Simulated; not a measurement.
Q: Species: Cm84+. Configuration: [Ne] 3s2. Calculated with a radial shooting solver on a logarithmic mesh with Libxc functionals: Dirac Kohn-Sham, PBE, spin-unpolarised, spherical densities, point nucleus. Some entries of the table are withheld. Estimate them.

orbital  occ.  eigenvalue (eV)  r(max) (bohr)  <r^2> (bohr^2)
1s1/2       2        -137390.3       0.007481       0.0002305
2s1/2       2              (1)        0.04509             (2)
2p1/2       2        -31977.93            (3)        0.002241
2p3/2       4        -27097.71            (4)        0.003336
3s1/2       2        -13336.38            (5)         0.01889
3p1/2       0        -13084.54            (6)             (7)
3p3/2       0        -11729.59            (8)             (9)
4s1/2       0        -7130.327         0.2436         0.06505

A: 
(1) 2s1/2 eigenvalue (eV): -32699.76
(2) 2s1/2 <r^2> (bohr^2): 0.003294
(3) 2p1/2 r(max) (bohr): 0.03175
(4) 2p3/2 r(max) (bohr): 0.04105
(5) 3s1/2 r(max) (bohr): 0.1225
(6) 3p1/2 r(max) (bohr): 0.1124
(7) 3p1/2 <r^2> (bohr^2): 0.01657
(8) 3p3/2 r(max) (bohr): 0.1285
(9) 3p3/2 <r^2> (bohr^2): 0.02096

The run behind this needed 0.04 s (wall time) on one thread (processor not recorded).
